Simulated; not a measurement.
Input:

Input:
```yaml
crystal:
  periodic: [false, false, false]
  atoms:
    - {symbol: Cl, position_ang: [-0.00000000, -0.00000000, -1.77529694]}
    - {symbol: I, position_ang: [0.00000000, 0.00000000, 0.56943487]}
basis:
  gaussian:
    orbitals: def2-TZVP
hamiltonian:
  xc: {name: r2SCAN}
relax: {f_tol: 0.003, max_steps: 100}
```

Problem. Predict the final energy.

Solution. -758.00022 Eh (r2SCAN/def2-TZVP). The basis has 87 functions.
